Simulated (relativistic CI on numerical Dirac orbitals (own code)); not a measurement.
**Sensitivity of the levels of Cn³⁺ to α and to the nuclear radius**

Computed by Dirac-Coulomb-Breit CI, separate exchange-only KLI orbitals for each configuration, valence Slater integrals scaled by 0.85, P86 correlation energy added to each configuration, derivatives by finite differences, QED left out (own radial code, finite nucleus).

CI space (outside the closed core [Rn] 5f14): 6d⁷7s², 6d⁸7s, 6d⁹, 6d⁸7p, 6d⁷7s7p, 6d⁷7p², 6d⁸7d, 6d⁶7s²7p. Levels of other configurations are missing.

With x = (α/α₀)² − 1 an excitation energy changes as ω = ω₀ + qx; K = 2q/ω₀ is the relative enhancement. Terms are leading LS components, so labels can repeat. The field-shift factor is F = δν/δ⟨r²⟩ for the transition from the lowest level.

Lowest level 6d⁹ ²D5/2.

```tsv
Level	ω₀ (cm⁻¹)	q (cm⁻¹)	F (GHz/fm²)
6d⁸7s ⁴F9/2	4024.2	-124600	890
6d⁸7s ²D3/2	10716.9	-140800	1020
6d⁸7s ⁴F7/2	13267.2	-117100	853
6d⁸7s ⁴P5/2	16718.7	-82330	587
6d⁷7s² ⁴F9/2	21711.8	-310500	2190
6d⁹ ²D3/2	27577.7	-115500	934
6d⁸7s ⁴P1/2	28169.6	-122900	906
6d⁸7s ⁴F5/2	31237.1	-108200	949
6d⁹ ²D3/2	32818.6	-76920	650
6d⁸7s ⁴F7/2	32868.6	-107900	917
6d⁷7s² ²D5/2	35599.6	-229100	1690
6d⁸7s ⁴P3/2	37672.3	-100100	898
6d⁸7s ²P1/2	40687.6	-177700	1430
```

For a near-neutral ion this model can misplace configurations by up to about 10,000 cm⁻¹ (more where the count of f electrons changes) and terms by 10 to 25 % of their spread. Rates follow the energies as ν³ (E1, M1) or ν⁵ (E2), so they and the lifetimes can be off by large factors. The fine structure of a lone outer electron comes out too small, for d and f at times inverted, and misplaced configurations move strength between like terms.

**Question.** Which transition from the lowest level has the largest |K|?

**Answer.** 6d⁸7s ⁴F9/2 at 4024.2 cm⁻¹, K = -61.9.
